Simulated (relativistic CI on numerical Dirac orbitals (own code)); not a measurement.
Calculated levels, Pa⁷⁷⁺

These numbers are calculated, not measured: Dirac-Coulomb-Breit CI, orbitals from a KLI potential per configuration, model QED, unscaled Slater integrals (own radial code, finite nucleus).

CI space (outside the closed core [Ne]): 3s2 3p2, 3s2 3p 3d, 3s 3p3, 3s2 3d2, 3p4, 3s 3p2 3d, 3p2 3d2, 3s 3p 3d2, 3p3 3d, 3s2 3d 4s, 3s2 3d 4p, 3s2 3p 4s, 3s 3p 3d 4s, 3p3 4s, 3s2 3p 4p, 3s 3p 3d 4p. Levels of other configurations are missing.

The lowest level is 3s2 3p2 3P_0, with 68 % of that term; Hund's rules for 3s2 3p2 give 3P with J = 0, in agreement.

```
No.       Configuration  Term  J   E (eV)    %  Next component (%)  Landé g
  1             3s2 3p2    3P  0     0.00   68               32 1S         
  2             3s2 3p2    3P  1   974.58  100                        1.481
  3             3s2 3p2    1D  2   986.13   66               34 3P    1.147
  4         3s 3p3(2P°)   3P°  2  1215.10   48              24 5S°    1.486
  5         3s 3p3(2P°)   1P°  1  1246.65   23              23 3D°    1.037
  6           3s2 3p 3d   3F°  2  1260.25   74              19 1D°    0.749
  7           3s2 3p 3d   3D°  1  1325.89   38              24 1P°    0.899
  8           3s2 3p 3d   3P°  2  1497.91   47              35 3D°    1.272
  9           3s2 3p 3d   3F°  3  1500.80   48              30 1F°    1.092
 10   3s 3p2(1S)<2S> 3d    3D  1  1507.12   47               35 5F    0.458
 11   3s 3p2(1S)<2S> 3d    3D  2  1517.34   30               16 3F    1.097
 12   3s 3p2(1S)<2S> 3d    3D  3  1739.12   38               17 5D    1.324
 13   3s 3p2(1S)<2S> 3d    3D  2  1758.04   26               25 3F    1.031
 14             3s2 3p2    3P  2  1971.01   65               34 1D    1.307
 15             3s2 3p2    1S  0  1997.56   67               32 3P         
 16         3s 3p3(2D°)   3D°  2  2174.25   49              45 5S°    1.514
 17         3s 3p3(2D°)   3D°  3  2200.27   95     3 3s2 3p 3d 3F°    1.301
 18         3s 3p3(2P°)   3P°  0  2211.85   80    19 3s2 3p 3d 3P°         
 19         3s 3p3(2D°)   1D°  2  2229.32   48    18 3s2 3p 3d 3D°    1.092
 20         3s 3p3(2P°)   3P°  1  2232.54   27              18 3S°    1.244
 21         3s 3p3(2P°)   3P°  1  2250.78   32              28 3S°    1.318
 22           3s2 3p 3d   3F°  3  2284.74   48              38 1F°    1.063
 23           3s2 3p 3d   3P°  1  2297.26   39              29 3D°    1.121
 24           3s2 3p 3d   3P°  0  2297.71   80       20 3s 3p3 3P°         
 25           3s2 3p 3d   3D°  2  2299.03   33       28 3s 3p3 1D°    1.049
 26   3s 3p2(3P)<4P> 3d    5F  2  2444.09   34               20 3F    1.102
 27   3s 3p2(3P)<4P> 3d    5D  0  2450.38   77               16 3P         
 28   3s 3p2(3P)<4P> 3d    5D  1  2453.47   49               23 5F    1.098
 29   3s 3p2(3P)<4P> 3d    5F  3  2461.47   41               36 3F    1.108
 30           3s2 3p 3d   3F°  4  2463.95   99                        1.229
 31           3s2 3p 3d   1D°  2  2478.09   43              43 3P°    1.206
 32                 3p4    3P  2  2479.56   35               18 1D    1.233
 33   3s 3p2(1D)<2D> 3d    3G  4  2484.83   33               28 3F    1.129
 34                 3p4    1S  0  2499.91   41               22 3P         
 35   3s 3p2(3P)<2P> 3d    3F  2  2501.52   52               11 3P    0.903
 36           3s2 3p 3d   3D°  3  2504.38   66              31 1F°    1.205
 37   3s 3p2(3P)<4P> 3d    3D  3  2513.45   31               20 1F    1.183
 38           3s2 3p 3d   1P°  1  2519.05   61              27 3P°    1.068
 39   3s 3p2(1D)<2D> 3d    3P  1  2519.84   27               22 5P    1.529
 40   3s 3p2(1D)<2D> 3d    3G  3  2524.16   38               24 3F    0.985
 41   3s 3p2(3P)<2P> 3d    3D  1  2525.60   47               13 1P    0.886
 42   3s 3p2(1D)<2D> 3d    3D  2  2527.38   26               15 5P    1.298
 43   3s 3p2(3P)<2P> 3d    3F  2  2559.41   25       18 3s2 3d2 3F    0.964
 44   3s 3p2(1D)<2D> 3d    3D  1  2563.48   39               25 1P    0.983
 45   3s 3p2(1D)<2D> 3d    3P  0  2567.27   36       22 3s2 3d2 3P         
 46             3s2 3d2    3F  2  2613.79   40     15 3s 3p2 3d 3F    0.861
 47             3s2 3d2    3P  0  2647.64   40     29 3s 3p2 3d 3P         
 48   3s 3p2(3P)<4P> 3d    5D  4  2660.80   46               35 5F    1.370
 49   3s 3p2(3P)<4P> 3d    3P  2  2688.86   33               16 5P    1.345
 50   3s 3p2(1D)<2D> 3d    3G  5  2691.53   63               37 5F    1.251
 51   3s 3p2(3P)<4P> 3d    3F  3  2701.22   39               31 5P    1.297
 52   3s 3p2(1D)<2D> 3d    3D  3  2715.35   62               12 1F    1.272
 53   3s 3p2(3P)<4P> 3d    3P  1  2717.58   34               30 3D    1.156
 54   3s 3p2(1D)<2D> 3d    3F  4  2720.46   43               33 1G    1.162
 55   3s 3p2(1D)<2D> 3d    1D  2  2725.26   34               22 3P    1.104
 56   3s 3p2(3P)<2P> 3d    3D  3  2733.72   38               21 3F    1.173
 57  3s 3p<3P°> 3d2(3F)   5G°  2  2735.62   24              20 3F°    0.792
 58   3s 3p2(3P)<2P> 3d    3F  4  2737.59   51               25 3G    1.146
 59   3s 3p2(3P)<4P> 3d    3D  1  2740.61   33               25 1P    1.019
 60   3s 3p2(1D)<2D> 3d    3S  1  2757.43   25               24 3D    1.236
 61           3s 3p2 3d    3P  2  2757.81   21               20 3D    1.167
 62         3p3(2P°) 3d   3P°  0  2758.39   47              17 5D°         
 63   3s 3p2(3P)<2P> 3d    1F  3  2758.54   34               29 3F    1.104
 64   3s 3p2(3P)<4P> 3d    3P  0  2760.93   51               41 1S         
 65         3p3(2P°) 3d   3F°  3  2765.30   15    14 3s 3p 3d2 3G°    1.008
 66  3s 3p<3P°> 3d2(3F)   5G°  2  2766.28   30              20 3F°    0.748
 67         3p3(2P°) 3d   3D°  1  2768.98   31              24 3P°    1.034
 68   3s 3p2(3P)<2P> 3d    3D  2  2772.22   34               30 3P    1.161
 69  3s 3p<3P°> 3d2(3F)   5G°  3  2786.69   14              13 3F°    1.013
 70             3s2 3d2    3F  3  2807.22   67     13 3s 3p2 3d 3F    1.066
```

Energies count from the lowest computed level; ° marks odd parity. Percentages are summed over parent terms; the parents shown are those of the largest component, closed shells are left out there, and <> holds an intermediate term.

The mean weight of the leading LS term, summed over parents, in these 70 levels is 45 %, and that of the leading jj configuration (from the same eigenvectors) 86 %, so jj coupling describes them better and the LS labels are nominal.

At this charge energies of transitions that change n are usually good to better than 1 %, and those within a shell (Δn = 0) to a few per cent.

LS names give the leading component of a level, which can be under half, so a name can repeat, a term be missing and a line seem to break the LS rules.

The run behind this needed 1.2 s of wall time on one thread (processor not recorded).
